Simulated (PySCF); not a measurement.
In(H)2(OH)(OH2) (H5InO2), SMILES O.[OH][InH2] (of its parts, which are bonded in the computed structure), neutral, multiplicity 1.

Coordinates come from a B3LYP-D3(BJ)/def2-SVP optimisation. The def2 effective core potentials stand for the cores of In; spin–orbit coupling is left out.

Level of theory: B3LYP-D3(BJ)/def2-SVP in PySCF 2.14.0.

Frequencies are harmonic and unscaled.

Computed vibrational spectrum:
| mode | ν (cm⁻¹) | IR (km/mol) | moving atoms (share of kinetic energy) |
|---|---|---|---|
| 1 | 247 | 14.0 | O 79 %, In 12 %, H 9 % |
| 2 | 250 | 36.4 | O 75 %, H 15 %, In 10 % |
| 3 | 293 | 44.3 | H 92 % |
| 4 | 351 | 102.8 | H 93 % |
| 5 | 388 | 38.2 | H 94 % |
| 6 | 450 | 101.2 | H 83 %, O 16 % |
| 7 | 531 | 71.8 | O 67 %, H 24 %, In 9 % |
| 8 | 563 | 76.8 | H 91 % |
| 9 | 591 | 83.3 | H 91 %, O 9 % |
| 10 | 607 | 137.6 | H 88 %, O 10 % |
| 11 | 735 | 96.1 | H 90 %, O 9 % |
| 12 | 1061 | 296.2 | H 95 % |
| 13 | 1623 | 53.9 | H 94 % |
| 14 | 1793 | 71.3 | H 100 % |
| 15 | 1804 | 266.2 | H 99 % |
| 16 | 3086 | 470.1 | H 94 % |
| 17 | 3829 | 80.0 | H 94 % |
| 18 | 3838 | 29.3 | H 94 % |
